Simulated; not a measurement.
Problem. The mean radii <r> (bohr) of the occupied orbitals of an atom or ion are listed with their occupations. All-electron calculation, Dirac Kohn-Sham, PBE, spin-unpolarised, spherical densities, finite nucleus; Fermi nuclear charge, rms radius of each element as measured or else 0.836 A^(1/3) + 0.57 fm. Program: a radial shooting solver on a logarithmic mesh with Libxc functionals.

| orbital | occ. | <r> |
|---|---|---|
| 1s1/2 | 2 | 0.01240 |
| 2s1/2 | 2 | 0.05115 |
| 2p1/2 | 2 | 0.04099 |
| 2p3/2 | 4 | 0.05206 |
| 3s1/2 | 2 | 0.1332 |
| 3p1/2 | 2 | 0.1245 |
| 3p3/2 | 4 | 0.1440 |
| 3d3/2 | 4 | 0.1236 |
| 3d5/2 | 6 | 0.1293 |
| 4s1/2 | 2 | 0.2801 |
| 4p1/2 | 2 | 0.2761 |
| 4p3/2 | 4 | 0.3091 |
| 4d3/2 | 4 | 0.2992 |
| 4d5/2 | 6 | 0.3083 |
| 4f5/2 | 6 | 0.2833 |
| 4f7/2 | 2 | 0.2873 |

Name the element and its charge. Open shells, if any, fill j = l - 1/2 first.

Solution. Z = 98, californium, charge +44: Cf44+ in [Kr] 4d10 4f8. The 1s radius gives Z: for a bare nucleus <r> = (2 gamma + 1)/(2Z) with gamma = sqrt(1 - (Z/c)^2), 0.01223 bohr for Z = 98, and screening makes it slightly larger (0.01240 here). The occupations add up to 54, and the charge is Z minus that.

Time and hardware: the calculation behind this took 0.1 s of wall time on one thread (processor not recorded).
